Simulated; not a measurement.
Wavefunction ladder for `O[SiH]([GeH3])[CH2][GaH2]`

Cartesian coordinates in Å:
```
O -1.4652 0.4646 0.3041
Si -0.3606 -0.7813 -0.0630
Ge 0.4569 -0.4652 -2.2792
C 0.8186 -0.4244 1.2984
Ga -0.1164 1.2696 1.8956
H -2.1660 0.7573 -0.2802
H -1.1019 -2.0714 0.0158
H -0.7037 -0.2524 -3.2714
H 1.3736 0.7679 -2.3534
H 1.2553 -1.6943 -2.7457
H 0.8295 -1.1899 2.0752
H 1.8370 -0.2310 0.9604
H -1.0231 1.2226 3.1759
H 0.3659 2.6278 1.2675
```

The species carries charge 0 and has multiplicity 1. Correlated methods include outer-core shells of Ga, Ge, which these sets cover unevenly. Scalar relativity is left out up to krypton. The structure was optimised at the PBE0-D4/def2-TZVP level. It is one conformer, not always the lowest. Frozen core, restricted reference.

```
     basis      HF (Eh)  MP2 corr.
  def2-SVP  -4404.86720   -0.88520
def2-TZVPP  -4405.62517   -1.04349
def2-QZVPP  -4405.72209   -1.59527
```

(1) Estimate the CCSD correlation energy and the (T) correction in each basis where they were run (hartree).

## Answers

(1) 
| basis | CCSD corr. | (T) |
| --- | --- | --- |
| def2-SVP | -0.92640 | -0.02715 |
| def2-TZVPP | -1.08560 | -0.04138 |

Wall-clock times of runs on this molecule (14 atoms): PBE0-D4/def2-TZVPP single point, 4.2 s; PBE0-D4/def2-QZVPP single point, 11 s; MP2/def2-QZVPP single point, 13 s; PBE0-D4/def2-TZVP vibrational analysis, 2.7 min. They ran on one NVIDIA H100 GPU, with 2 threads of AMD EPYC 7R13. The hosts and some GPUs were shared with other jobs. The program was a development build.
